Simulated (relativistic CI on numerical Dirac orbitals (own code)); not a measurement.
# One change at a time: Lv89+

Base calculation: Dirac-Coulomb-Breit CI, separate exchange-only KLI orbitals for each configuration, QED by a radiative potential, unscaled Slater integrals.

Configuration list (outside the closed core [Ne]): 3s2 3p6 3d9, 3s2 3p5 3d10, 3s 3p6 3d10, 3s2 3p6 3d8 4s, 3s2 3p6 3d8 4p, 3s2 3p6 3d8 4d, 3s2 3p4 3d10 4s, 3s2 3p5 3d9 4s, 3s2 3p6 3d7 4s2, 3s2 3p6 3d8 4f, 3s2 3p4 3d10 4p, 3s2 3p6 3d7 4s 4p, 3s2 3p5 3d9 4p, 3s2 3p4 3d10 4d, 3s2 3p6 3d7 4s 4d, 3s2 3p6 3d8 5s, 3s2 3p6 3d7 4p2, 3s2 3p5 3d8 4s2, 3s2 3p5 3d9 4d, 3s 3p5 3d10 4s, 3s2 3p6 3d8 5p, 3s2 3p6 3d7 4p 4d, 3s2 3p5 3d9 4f, 3s2 3p5 3d8 4s 4p, 3s2 3p6 3d8 5d, 3s 3p6 3d9 4s, 3s2 3p6 3d8 5f, 3s 3p5 3d10 4p, 3s2 3p6 3d8 5g, 3s2 3p6 3d7 4d2, 3s2 3p5 3d8 4s 4d, 3s2 3p5 3d8 4p2, 3s2 3p4 3d9 4s2, 3s 3p5 3d10 4d, 3s2 3p6 3d8 6s, 3s 3p6 3d8 4s2. Levels of other configurations are missing.

Variants: (1) Breit term removed; (2) configuration mixing switched off. Shifts of the energy above 3s2 3p6 3d9 2D_5/2, in eV, for the lowest level and the first level of each name with at least 55 % of one term (blank where a level changes its place among those of its configuration and J or its character, or is not in the variant):

| Level | Base | Δ(1) | Δ(2) |
| --- | --- | --- | --- |
| 3s2 3p6 3d9 2D_5/2 | 0.00 | 0.00 | 0.00 |
| 3s2 3p6 3d9 2D_3/2 | 561.29 | +8.05 | -0.36 |
| 3s2 3p5 3d10 2P°_3/2 | 1273.54 | +10.94 | +0.11 |
| 3s2 3p6 3d8 4s 4F_9/2 | 4213.02 | +4.03 | -0.87 |
| 3s2 3p6 3d8 4s 2F_7/2 | 4219.74 | +3.37 | -0.64 |
| 3s2 3p6 3d8 4s 2S_1/2 | 4273.35 | -3.81 | +1.30 |
| 3s2 3p6 3d8 4p 2P°_1/2 | 4480.08 | -12.26 | +1.14 |
| 3s2 3p5 3d10 2P°_1/2 | 4664.96 | +45.53 | +1.05 |
| 3s2 3p6 3d8 4s 4F_7/2 | 4775.28 | +11.09 | -1.22 |
| 3s2 3p6 3d8 4s 4F_5/2 | 4777.55 | +10.36 | -1.05 |
| 3s2 3p6 3d8 4s 2G_9/2 | 4798.56 | +14.60 | -1.16 |
| 3s2 3p6 3d8 4s 2G_7/2 | 4800.93 | +13.68 | -0.94 |
| 3s2 3p6 3d8 4s 2P_1/2 | 4809.34 | +6.39 | -0.63 |
| 3s2 3p6 3d8 4p 2H°_9/2 | 5004.89 | +6.77 | -1.41 |
| 3s 3p6 3d10 2S_1/2 | 5147.33 | +21.14 | +1.52 |
| 3s2 3p6 3d8 4s 4F_3/2 | 5348.30 | +18.17 | -1.15 |
| 3s2 3p5 3d9 4s 4F°_9/2 | 5450.46 | +14.33 | -1.55 |
| 3s2 3p5 3d9 4s 2F°_7/2 | 5462.07 | +14.17 | -2.19 |
| 3s2 3p5 3d9 4s 4D°_7/2 | 5498.84 | +13.48 | -0.34 |
| 3s2 3p5 3d9 4s 2P°_1/2 | 5522.02 | +9.80 | +1.20 |
| 3s2 3p5 3d9 4s 2P°_3/2 | 5523.16 | +10.40 | +0.63 |
| 3s2 3p6 3d8 4p 4G°_11/2 | 5666.47 | +8.35 | -1.24 |

At this charge energies of transitions that change n are usually good to better than 1 %, and those within a shell (Δn = 0) to a few per cent.

Ionisation energy from the two ground configurations alone: base 13607.9 eV; Breit term removed 13626.1 eV.

LS names give the leading component of a level, which can be under half, so a name can repeat, a term be missing and a line seem to break the LS rules.

Timing: 3 timed runs behind this took 2.6 to 3.8 s of wall time each, on one thread (processor not recorded).
